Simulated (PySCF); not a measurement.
H$_{6}$NSi$_{2}$ (SMILES [SiH3][N][SiH3]), doublet, at a GFN2-xTB geometry; HF/def2-SVP in PySCF.

This input is right and runs as meant.

The PySCF input:
```python
from pyscf import gto, scf

mol = gto.M(
    atom='''
Si    1.667041   -0.215645    0.063409
N     0.000000    0.000000    0.000000
Si   -1.667041    0.215645   -0.063409
H     2.071340   -1.106991   -1.032411
H     2.319730    1.092646   -0.082019
H     2.018212   -0.814746    1.358220
H    -2.290779   -0.603350    0.984911
H    -2.148902   -0.203873   -1.386509
H    -1.969601    1.636313    0.157808
''',
    basis='def2-svp',
    charge=0,
    spin=1,
    verbose=4,
)

mf = scf.UHF(mol)
mf.kernel()
```

It converges to -635.55833 Eh.

Edit:
```diff
     atom='''
-Si    1.667041   -0.215645    0.063409
-N     0.000000    0.000000    0.000000
-Si   -1.667041    0.215645   -0.063409
-H     2.071340   -1.106991   -1.032411
-H     2.319730    1.092646   -0.082019
-H     2.018212   -0.814746    1.358220
-H    -2.290779   -0.603350    0.984911
-H    -2.148902   -0.203873   -1.386509
-H    -1.969601    1.636313    0.157808
+Si    1.66704058   -0.21564473    0.06340929
+N     0.00000000    0.00000000    0.00000000
+Si   -1.66704058    0.21564473   -0.06340929
+H     2.07133989   -1.10699091   -1.03241083
+H     1.86284742    0.17684250    0.01978082
+H     2.01821156   -0.81474582    1.35821990
+H    -2.29077909   -0.60334976    0.98491125
+H    -2.14890177   -0.20387251   -1.38650896
+H    -1.96960063    1.63631295    0.15780760
 ''',
```

**Question.** What does the program do after this edit?

**Answer.** Atom 5 was placed far too close to atom 1. The run ends without an error, but with the wrong result: -632.58039 Eh against -635.55833 Eh for the correct input (2.98 Eh). Signs: nuclear repulsion 157.44 Eh in place of 144.62 Eh.

Edit:
```diff
 mf = scf.UHF(mol)
-mf.kernel()
+mf.kernel
+print('E =', mf.e_tot)
```

**Question.** Predict the outcome of the edited job.

**Answer.** mf.kernel was named but not called. No SCF is run; the script ends without an error and prints an energy of 0.

Edit:
```diff
     charge=0,
-    spin=1,
+    spin=3,
 )
```

**Question.** Predict the outcome of the edited job.

**Answer.** The spin was typed as 3, another state of the same parity. The run ends without an error, but with the wrong result: -635.32644 Eh against -635.55833 Eh for the correct input (145.5 kcal/mol). Signs: electrons (alpha, beta) 22, 19 in place of 21, 20; <S^2> 3.77 in place of 0.76.

Edit:
```diff
     atom='''
-Si    1.667041   -0.215645    0.063409
-N     0.000000    0.000000    0.000000
-Si   -1.667041    0.215645   -0.063409
-H     2.071340   -1.106991   -1.032411
-H     2.319730    1.092646   -0.082019
-H     2.018212   -0.814746    1.358220
-H    -2.290779   -0.603350    0.984911
-H    -2.148902   -0.203873   -1.386509
-H    -1.969601    1.636313    0.157808
+Si    1.66704058   -0.21564473    0.06340929
+N     0,00000000    0.00000000    0.00000000
+Si   -1.66704058    0.21564473   -0.06340929
+H     2.07133989   -1.10699091   -1.03241083
+H     2.31973004    1.09264605   -0.08201896
+H     2.01821156   -0.81474582    1.35821990
+H    -2.29077909   -0.60334976    0.98491125
+H    -2.14890177   -0.20387251   -1.38650896
+H    -1.96960063    1.63631295    0.15780760
 ''',
```

**Question.** What happens when this is run?

**Answer.** A coordinate of atom 2 has a decimal comma. PySCF raises no error: it reads the comma as a field separator and takes the first three numbers as x, y, z. Because this atom sits at the origin, they are all still zero, and the energy is the same as for the correct input, -635.55833 Eh. With non-zero coordinates the same slip would silently misplace the atom.
